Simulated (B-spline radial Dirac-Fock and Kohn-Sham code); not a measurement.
**Magnetic form factor of the 3d shell of Np⁶⁹⁺**

System: Np⁶⁹⁺, [Ar] 3d6.

Calculated with a B-spline atomic structure program, using Dirac-Fock densities. ⟨j_K⟩ is the integral of the 3d radial density with the spherical Bessel function j_K(4πsr), s = sin θ/λ.

```
s (Å⁻¹)    ⟨j0⟩    ⟨j2⟩    ⟨j4⟩
      0  1.0000  0.0000  0.0000
   0.05  0.9996  0.0001  0.0000
    0.1  0.9986  0.0006  0.0000
   0.15  0.9968  0.0013  0.0000
    0.2  0.9944  0.0023  0.0000
   0.25  0.9912  0.0035  0.0000
    0.3  0.9874  0.0050  0.0000
   0.35  0.9828  0.0068  0.0000
    0.4  0.9776  0.0089  0.0000
   0.45  0.9718  0.0112  0.0001
    0.5  0.9653  0.0138  0.0001
    0.6  0.9504  0.0196  0.0002
    0.7  0.9331  0.0264  0.0003
    0.8  0.9135  0.0339  0.0005
    0.9  0.8918  0.0422  0.0008
      1  0.8682  0.0511  0.0012
    1.1  0.8428  0.0606  0.0017
    1.2  0.8158  0.0705  0.0023
    1.4  0.7580  0.0911  0.0041
    1.6  0.6962  0.1122  0.0066
```

Radial moments of the shell: ⟨r²⟩ = 0.01918, ⟨r⁴⟩ = 0.0006174, ⟨r⁶⟩ = 2.997e-05 in powers of bohr.
